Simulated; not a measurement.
Gas-phase electronic energies from the program, PBE0-D4/def2-TZVP geometries. CCSD(T)/CBS is the MP2 limit (def2-TZVPP, def2-QZVPP) plus CCSD(T) − MP2 in def2-TZVPP, frozen cores. Functionals use def2-TZVPP. One conformer a species, not always the lowest.

`B[Si@@H]1C[C@H]1F` + `C=C(O)[SiH3]` → `BOC(=C)[SiH3]` + `FC1C[SiH2]1`  (cleavage of the B–Si bond)

`B[Si@@H]1C[C@H]1F`:

Z-matrix (Å, degrees):
```
Si
C 1 1.905
C 1 1.924 2 45.4
B 1 1.949 2 118.9 3 -97.6
H 1 1.479 2 111.6 3 99.7
H 2 1.086 1 113.4 3 -109.0
H 2 1.084 1 119.4 3 111.0
F 3 1.365 1 118.5 2 108.6
H 3 1.085 1 118.5 2 -111.1
H 4 1.194 1 123.8 2 -160.0
H 4 1.196 1 117.4 2 21.6
```

`C=C(O)[SiH3]`:

```xyz
10

C    -0.988    1.237   -0.311
C     0.050    0.549    0.160
O     1.001    1.202    0.895
Si    0.225   -1.289   -0.167
H    -1.093    2.301   -0.123
H    -1.752    0.742   -0.894
H     1.690    0.594    1.173
H     1.507   -1.553   -0.878
H    -0.922   -1.756   -0.980
H     0.282   -2.027    1.125
```

`BOC(=C)[SiH3]`:

Z-matrix (Å, degrees):
```
Si
C 1 1.885
H 1 1.485 2 111.7
H 1 1.484 2 105.3 3 -118.8
H 1 1.485 2 111.7 3 122.4
O 2 1.380 1 121.6 3 -61.0
C 2 1.329 1 121.2 3 119.0
B 6 1.347 2 123.5 1 -0.2
H 7 1.085 2 121.1 1 -180.0
H 7 1.081 2 120.5 1 0.0
H 8 1.193 6 116.8 2 180.0
H 8 1.201 6 120.4 2 -0.0
```

`FC1C[SiH2]1`:

Z-matrix (Å, degrees):
```
C
C 1 1.522
Si 1 1.863 2 65.8
F 1 1.372 2 116.1 3 116.1
H 1 1.088 2 115.4 3 -112.1
H 2 1.085 1 117.8 3 118.2
H 2 1.087 1 113.5 3 -106.4
H 3 1.478 1 119.3 2 -107.2
H 3 1.476 1 119.0 2 100.8
```

CCSD(T)/CBS gives -1.47 eV.

Q: Another level gave -1.52 eV. Which?
A. PBE0-D4/def2-TZVPP
B. HF/def2-TZVPP
C. ωB97M-V/def2-TZVPP
D. CCSD(T)/def2-TZVPP

A: C. ωB97M-V -1.52, HF/def2-TZVPP -1.68, PBE0-D4 -1.33, CCSD(T)/def2-TZVPP -1.47 eV.

Largest T1 diagnostic among the species: 0.017.

From PBE to PBE0 (25 % exact exchange), in def2-TZVPP and without D4, ΔE moves by −0.12 eV. In def2-TZVPP, CCSD(T) changes the Hartree–Fock value by +0.20 eV (the triples alone add +0.04 eV) and MP2 changes it by +0.15 eV.

CCSD(T)/CBS has its own doubt, a few kJ/mol and more with outer-core shells, so smaller differences from it don't rank the levels.

Wall-clock times of runs on species here (9 to 12 atoms): PBE0-D4/def2-TZVPP single point (4 runs), 2.7 to 3.1 s each on 2 to 4 threads; B97M-V/def2-TZVPP single point (2 runs), 9 to 11 s each on 2 threads; wB97M-V/def2-TZVPP single point (4 runs), 9 to 12 s each on 2 to 4 threads; PBE0-D4/def2-TZVP relaxation (4 runs), 23 to 52 s each on 2 to 4 threads; CCSD(T)/def2-TZVPP single point (4 runs), 76 s to 2.3 min each on 2 to 4 threads; PBE0-D4/def2-TZVP vibrational analysis (2 runs), 2 to 2.1 min each on 2 threads. They ran on various AMD EPYC and Arm Neoverse processors. The hosts were shared, so the times are rough. The program was a development build.
